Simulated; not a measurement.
`N[C](=S)[ZnH]` + NH₃ → `NC(N)=S` + `[ZnH2]`  (substitution at a C–Zn bond)

Calculated with an electronic-structure code (gas phase, PBE0-D4/def2-TZVP geometries, no zero-point term in ΔE). CCSD(T)/CBS is the MP2 limit (def2-TZVPP, def2-QZVPP) plus CCSD(T) − MP2 in def2-TZVPP, frozen cores. This one scheme is used for every species. Functionals use def2-TZVPP. Scalar relativity is left out up to krypton. One conformer a species, not always the lowest. Close contacts that the SMILES don't draw, and that count in the energies: Zn···S 2.57 Å in `N[C](=S)[ZnH]`.

CCSD(T)/CBS gives +26.6 kJ/mol.

(1) Another level gave +12.9 kJ/mol. Which?
A. HF/def2-TZVPP
B. RPA@PBE/def2-TZVPP
C. r2SCANh-D4/def2-TZVPP
D. LDA (SPW92)/def2-TZVPP

Largest T1 diagnostic among the species: 0.019.

Results:

(1) C. r2SCANh-D4 12.9, LDA (SPW92) 5.7, RPA@PBE/def2-TZVPP 21.2, HF/def2-TZVPP -5.8 kJ/mol.

At CCSD(T), def2-SVP lies −16.3 kJ/mol from the extrapolated value and def2-TZVPP −4.3 kJ/mol. From r2SCAN to r2SCAN0 (25 % exact exchange), in def2-TZVPP and without D4, ΔE moves by −3.7 kJ/mol.

CCSD(T)/CBS has its own doubt, a few kJ/mol, so smaller differences from it don't rank the levels.

Wall-clock times of runs on species here (3 to 8 atoms): PBE0-D4/def2-TZVPP single point (4 runs), 0.46 to 2.7 s each on 2 to 4 threads; CCSD(T)/def2-TZVPP single point (2 runs), 1.6 to 56 s each on 2 threads. They ran on various AMD EPYC, Arm Neoverse and Intel Xeon processors (where recorded). Some hosts were shared with other jobs. The program was a development build.
